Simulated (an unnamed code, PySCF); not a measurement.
Dissociation curve of OBe, triplet (an excited spin state: the ground state is a singlet). Each curve is given relative to its own lowest point between 1.25 and 1.84 Å, where full CI is lowest.

```json
[
 {"R / Å": "1.16", "A": "76.3", "B": "73.9", "C": "64.2"},
 {"R / Å": "1.25", "A": "34.4", "B": "32.7", "C": "28.4"},
 {"R / Å": "1.34", "A": "11.7", "B": "10.7", "C": "9.5"},
 {"R / Å": "1.41", "A": "3.1", "B": "2.6", "C": "2.5"},
 {"R / Å": "1.48", "A": "0.0", "B": "0.0", "C": "0.0"},
 {"R / Å": "1.54", "A": "0.4", "B": "0.8", "C": "0.5"},
 {"R / Å": "1.60", "A": "2.8", "B": "3.6", "C": "2.7"},
 {"R / Å": "1.62", "A": "4.0", "B": "4.9", "C": "3.7"},
 {"R / Å": "1.68", "A": "8.2", "B": "9.5", "C": "7.6"},
 {"R / Å": "1.76", "A": "15.2", "B": "16.7", "C": "13.9"},
 {"R / Å": "1.84", "A": "23.0", "B": "24.7", "C": "21.2"},
 {"R / Å": "1.93", "A": "32.7", "B": "33.6", "C": "30.2"},
 {"R / Å": "2.03", "A": "44.8", "B": "42.0", "C": "41.3"},
 {"R / Å": "2.20", "A": "61.0", "B": "50.2", "C": "61.6"},
 {"R / Å": "2.37", "A": "68.1", "B": "53.3", "C": "72.7"},
 {"R / Å": "2.57", "A": "71.2", "B": "54.5", "C": "77.9"},
 {"R / Å": "2.86", "A": "72.3", "B": "54.9", "C": "80.1"},
 {"R / Å": "3.17", "A": "71.8", "B": "54.6", "C": "80.4"}
]
```

Energies in kcal/mol.

Problem. Match the curves with the methods unrestricted Hartree-Fock/3-21G (PySCF 2.14.0); MP2 on UHF/cc-pVDZ, frozen core (unnamed code); PySCF 2.14.0 with unrestricted MP2 (frozen core)/3-21G.

Solution. A is UMP2/3-21G; B is UHF/3-21G; C is UMP2.

The scan ran from 1.16 to 5.49 Å; beyond the distances shown full CI changes its symmetry label. The unrestricted determinant behind UMP2/3-21G, UHF/3-21G is spin-contaminated at 2.03 to 3.17 Å (<S²> up to 2.3, against 2.00 for a pure triplet). The unrestricted determinant behind UMP2 is spin-contaminated at 2.20 to 3.17 Å (<S²> up to 2.3, against 2.00 for a pure triplet).
